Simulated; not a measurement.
Two isomers of C2H6SSi: A = `C=CS[SiH3]`, B = `CC1[SiH2]S1`.

Calculated with an electronic-structure code (gas phase, PBE0-D4/def2-TZVP geometries, no zero-point term in ΔE). CBS: MP2 limit from def2 TZ/QZ plus the TZ coupled-cluster correction, frozen cores. Functionals use def2-TZVPP. B3LYP here is the variant with VWN-RPA as its local correlation; programs differ in this. Each species was taken in one conformer, which may not be the lowest.

A:

```xyz
10

C     1.7909    0.6895   -1.1303
C     0.7746   -0.0240   -0.6652
S     0.5869   -0.4273    1.0388
Si   -1.5438   -0.4281    1.1615
H     2.5386    1.1194   -0.4739
H     1.9020    0.8512   -2.1960
H     0.0362   -0.4481   -1.3399
H    -1.8709   -0.9842    2.4964
H    -2.1028   -1.2859    0.0835
H    -2.1117    0.9375    1.0250
```

B:

```xyz
10

C    -0.891   -0.807   -0.688
C    -0.432    0.387    0.106
Si    1.330    0.673    0.573
S    -0.141    0.091    1.933
H    -0.239   -1.667   -0.528
H    -0.890   -0.572   -1.757
H    -1.907   -1.103   -0.409
H    -1.044    1.276   -0.035
H     1.874    2.047    0.651
H     2.339   -0.326    0.154
```

(1) Which isomer does CCSD(T)/CBS put lower? Give the gap. (An estimate is asked.)

(2) Give E(B) − E(A) in kcal/mol with HF/def2-TZVPP, B2PLYP, r2SCAN-D4, B3LYP-D4, BLYP-D4, PBE0-D4, B3LYP. (Estimate.)

(3) Does the order hold for the free energy at 298.15 K (harmonic terms from PBE0-D4)? (Best estimate.)

Largest T1 diagnostic: 0.012.

Answers

(1) The program gave: B, by 6.6 kcal/mol.

(2) The calculation gave: HF/def2-TZVPP -0.2, B2PLYP -5.1, r2SCAN-D4 -7.8, B3LYP-D4 -3.7, BLYP-D4 -2.3, PBE0-D4 -9.0, B3LYP -3.4. None reverses the order clearly.

(3) The calculation gave: Yes: G(B) − G(A) = -2.7 kcal/mol, for one conformer each. Modes under 60 cm⁻¹, often nearly free rotors, make the harmonic entropy too high.

Leaving LDA and LC-ωPBE aside and taking each functional with its dispersion term where it has one, the values, not all of them listed here, spread over 7.5 kcal/mol, from PBE-QIDH to BLYP-D4. LDA lies −3.8 kcal/mol from PBE without D4. From PBE to PBE0 (25 % exact exchange), in def2-TZVPP and without D4, E(B) − E(A) moves by −1.2 kcal/mol.

Wall-clock times of runs on species here (10 atoms): BLYP-D4/def2-TZVPP single point (2 runs), 3 to 3.1 s each; LC-wPBE/def2-TZVPP single point, 3.8 s; B3LYP-D4/def2-TZVPP single point (2 runs), 7 s each; r2SCAN-D4/def2-TZVPP single point (2 runs), 6.5 to 7.5 s each; CCSD(T)/def2-TZVPP single point (2 runs), 81 s to 1.7 min each; PBE0-D4/def2-TZVP vibrational analysis (2 runs), 3.2 to 3.6 min each. They ran on 2 threads of Arm Neoverse V1 (where recorded). Some hosts were shared with other jobs. The program was a development build.
